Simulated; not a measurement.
All-electron atom: Hs+ in [Rn] 5f14 6d5 7s1 7d1 (not the ground configuration).

All-electron calculation, scalar-relativistic Kohn-Sham, PBEsol, spin-polarised, spherical densities, finite nucleus; open shells are filled with parallel spins first (spin-orbit coupling, left out, can overturn this in heavy ions); Fermi nuclear charge, rms radius 5.97 fm (estimated from 0.836 A^(1/3) + 0.57 fm). Program: a radial shooting solver on a logarithmic mesh with Libxc functionals.

Energy parts (Ry):
total: -85029.9556
kinetic: 109187.0020
electron-nucleus: -223522.8427
Hartree: 30559.2752
exchange-correlation: -1253.3900

Orbitals (lengths in bohr, moments of r in powers of bohr):
| orbital | occ. | eigenvalue (Ry) | <r> |
|---|---|---|---|
| 1s up | 1 | -12795.03 | 0.01051 |
| 1s down | 1 | -12795.03 | 0.01051 |
| 2s up | 1 | -2559.273 | 0.04410 |
| 2s down | 1 | -2559.262 | 0.04410 |
| 2p up | 3 | -1972.635 | 0.04359 |
| 2p down | 3 | -1972.624 | 0.04359 |
| 3s up | 1 | -679.2068 | 0.1147 |
| 3s down | 1 | -679.2022 | 0.1147 |
| 3p up | 3 | -521.7683 | 0.1232 |
| 3p down | 3 | -521.7637 | 0.1232 |
| 3d up | 5 | -418.4430 | 0.1133 |
| 3d down | 5 | -418.4351 | 0.1133 |
| 4s up | 1 | -190.2512 | 0.2450 |
| 4s down | 1 | -190.2418 | 0.2450 |
| 4p up | 3 | -139.2148 | 0.2720 |
| 4p down | 3 | -139.2059 | 0.2720 |
| 4d up | 5 | -99.86482 | 0.2809 |
| 4d down | 5 | -99.85437 | 0.2808 |
| 4f up | 7 | -62.19659 | 0.2679 |
| 4f down | 7 | -62.18671 | 0.2679 |
| 5s up | 1 | -47.94269 | 0.4873 |
| 5s down | 1 | -47.92113 | 0.4874 |
| 5p up | 3 | -31.14033 | 0.5601 |
| 5p down | 3 | -31.12100 | 0.5601 |
| 5d up | 5 | -17.09172 | 0.6370 |
| 5d down | 5 | -17.07142 | 0.6367 |
| 5f up | 7 | -4.22772 | 0.8040 |
| 5f down | 7 | -4.17977 | 0.7971 |
| 6s up | 1 | -8.79070 | 1.027 |
| 6s down | 1 | -8.69338 | 1.020 |
| 6p up | 3 | -4.59202 | 1.294 |
| 6p down | 3 | -4.40233 | 1.277 |
| 6d up | 5 | -1.44370 | 1.888 |
| 6d down | 0 | -1.15773 | 1.880 |
| 7s up | 1 | -1.49893 | 2.475 |
| 7s down | 0 | -1.21039 | 2.506 |
| 7d up | 1 | -0.30205 | 6.225 |

The highest occupied level is 7d up at -4.110 eV. The configuration is held as typed, so some empty levels lie below it. The density falls to 0.001 e/bohr^3 at r = 4.42 bohr. The spin density at the nucleus is 1161 e/bohr^3 (1s 3, 2s -9, 3s 4, 4s 5, 5s 1, 6s -169, 7s 1325).

The run behind this took 0.65 s of wall time on one thread (processor not recorded).
